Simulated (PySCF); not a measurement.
Level of theory: CAM-B3LYP-D3(BJ)/def2-TZVP // CAM-B3LYP-D3(BJ)/def2-SVP run with PySCF. Gas-phase values, no solvent. One relaxed conformer stands for a flexible species; it need not be the lowest. Delta-SCF ions had no search for a lower state. Excitations are Tamm–Dancoff values on a coarser integration grid. The basis has no diffuse functions, so Rydberg states are missing or too high.

Reference species (SMILES): `C[O][In]([O]C)[O]C` (neutral, multiplicity 1).

```
Quantity                                  Value
--------------------------------------  -------
vertical ionisation energy (Delta-SCF)  9.81 eV
S1 excitation (TDA)                     4.53 eV
S1–T1 gap (TDA)                         0.37 eV
```

Changed species: `C[CH2][In]([O]C)[O]C` (1 of 3 OCH3 replaced by C2H5; the reference has 0 of 3 OCH3 replaced by C2H5).

Q: Give the shifts of the vertical ionisation energy (Delta-SCF), S1 excitation (TDA) and S1–T1 gap (TDA).

A: the vertical ionisation energy (Delta-SCF) falls by 0.68 eV, to 9.13 eV; the S1 excitation (TDA) increases by 0.52 eV, to 5.05 eV; the S1–T1 gap (TDA) goes up by 0.06 eV, to 0.43 eV.
